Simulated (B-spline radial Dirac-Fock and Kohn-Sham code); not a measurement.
# Auger parameter of thorium: the M5 level and its strongest M5-NN line

These are calculated numbers from a B-spline atomic structure program; the model is Dirac-Fock energy differences between relaxed states, corrected for Breit and QED terms. The modified Auger parameter α′ is the binding energy plus the kinetic energy of the Auger electron; it does not depend on the energy zero. For free ions it tends to fall with charge, since less charge screens the final holes.

| species | configuration | binding 3d5/2 (eV) | Auger line | kinetic (eV) | α′ (eV) |
| --- | --- | --- | --- | --- | --- |
| Th | [Rn] 6d2 7s2 | 3343.0 | N6N7 J=6 | 2603.6 | 5946.6 |
| Th | [Rn] 6d2 7s1 7p1 | 3344.2 | N6N7 J=6 | 2602.5 | 5946.7 |
| Th | [Rn] 6d3 7s1 | 3341.4 | N6N7 J=6 | 2605.7 | 5947.1 |
| Th⁺ | [Rn] 6d1 7s2 | 3351.5 | N6N7 J=6 | 2593.7 | 5945.2 |
| Th⁺ | [Rn] 5f1 6d1 7s1 | 3344.1 | N6N7 J=6 | 2602.0 | 5946.1 |
| Th⁺ (Watson 2.4 Å) | [Rn] 6d1 7s2 | 3345.9 | N6N7 J=6 | 2599.6 | 5945.4 |
| Th²⁺ | [Rn] 5f1 6d1 | 3351.4 | N6N7 J=6 | 2593.8 | 5945.1 |
| Th²⁺ (Watson 3 Å) | [Rn] 5f1 6d1 | 3341.8 | N6N7 J=6 | 2603.4 | 5945.1 |
| Th³⁺ | [Rn] 5f1 | 3361.5 | N6N7 J=6 | 2582.5 | 5944.0 |
| Th³⁺ (Watson 1.6 Å) | [Rn] 5f1 | 3335.8 | N6N7 J=6 | 2609.2 | 5945.0 |
| Th⁴⁺ | [Xe] 4f14 5d10 6s2 6p6 | 3378.6 | N6N7 J=6 | 2563.9 | 5942.5 |
| Th⁴⁺ (Watson 2.2 Å) | [Xe] 4f14 5d10 6s2 6p6 | 3352.4 | N6N7 J=6 | 2590.1 | 5942.5 |
| Th⁴⁺ (Watson 2.4 Å) | [Xe] 4f14 5d10 6s2 6p6 | 3354.6 | N6N7 J=6 | 2587.9 | 5942.5 |
| Th⁵⁺ | [Xe] 4f14 5d10 6s2 6p5 | 3393.6 | N6N7 J=6 | 2548.3 | 5941.9 |
| Th⁶⁺ | [Xe] 4f14 5d10 6s2 6p4 | 3409.3 | N6N7 J=6 | 2532.1 | 5941.5 |
| Th⁷⁺ | [Xe] 4f14 5d10 6s2 6p3 | 3425.7 | N6N7 J=6 | 2515.4 | 5941.1 |

Time and hardware: 3 of the runs behind this needed 57 to 82 s of wall time each, on one thread of Arm Neoverse V1 or Intel Xeon Platinum 8375C (Ice Lake). The hosts were shared with other jobs.
